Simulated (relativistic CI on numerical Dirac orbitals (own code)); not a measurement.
# Radial parameters of Cf LXXIV

Calculated at this level of theory: Dirac-Coulomb-Breit CI, KLI orbitals optimised for each configuration, QED by a radiative potential, unscaled Slater integrals (own radial code, finite nucleus).

Slater integrals F^k, G^k are unscaled and averaged over j, outside the closed core [Ne]; ζ comes from projecting the Hamiltonian with its Breit term on Σ l·s of the shell.

- 3s2.3p6.3d7: F^2(3d,3d) = 840620, F^4(3d,3d) = 542770, ζ(3d) = 844890 cm⁻¹; <r>(3d) = 0.1213, <r^2>(3d) = 0.01706 (bohr units).
- 3s2.3p5.3d8: ζ(3p) = 7.1152e+06, F^2(3d,3d) = 839890, F^4(3d,3d) = 542270, F^2(3p,3d) = 733790, G^1(3p,3d) = 783710, G^3(3p,3d) = 520590, ζ(3d) = 840540 cm⁻¹; <r>(3p) = 0.1326, <r^2>(3p) = 0.02057, <r>(3d) = 0.1214, <r^2>(3d) = 0.01709 (bohr units).
- 3s2.3p4.3d9: F^2(3p,3p) = 720840, ζ(3p) = 7.1144e+06, F^2(3p,3d) = 733460, G^1(3p,3d) = 783770, G^3(3p,3d) = 520500, ζ(3d) = 836200 cm⁻¹; <r>(3p) = 0.1327, <r^2>(3p) = 0.02058, <r>(3d) = 0.1215, <r^2>(3d) = 0.01711 (bohr units).

Problem. Give the Racah parameters of the d shell in 3s2.3p6.3d7.

Solution. B = F²/49 − 5F⁴/441 = 11002 cm⁻¹ and C = 35F⁴/441 = 43077 cm⁻¹.

Averages of the first 10 configurations, taken without configuration mixing, which lowers the lowest level and can move excited configurations by several eV; other configurations of the list can lie among them:

| Configuration | Parity | States | Average energy above the lowest level (eV) |
| --- | --- | --- | --- |
| 3s2.3p6.3d7 | even | 120 | 332.0 |
| 3s2.3p5.3d8 | odd | 270 | 1453.7 |
| 3s2.3p4.3d9 | even | 150 | 2587.3 |
| 3s.3p6.3d8 | even | 90 | 2713.1 |
| 3p6.3d9 | even | 10 | 5110.2 |
| 3s.3p5.3d9 | odd | 120 | 3832.3 |
| 3s2.3p6.3d6.4s | even | 420 | 3739.8 |
| 3s2.3p6.3d6.4p | odd | 1260 | 4220.8 |
| 3s2.3p4.3d8.4s | even | 1350 | 5969.4 |
| 3s2.3p6.3d6.4d | even | 2100 | 4654.5 |

The calculation behind this needed 1 s of wall time on one thread (processor not recorded).
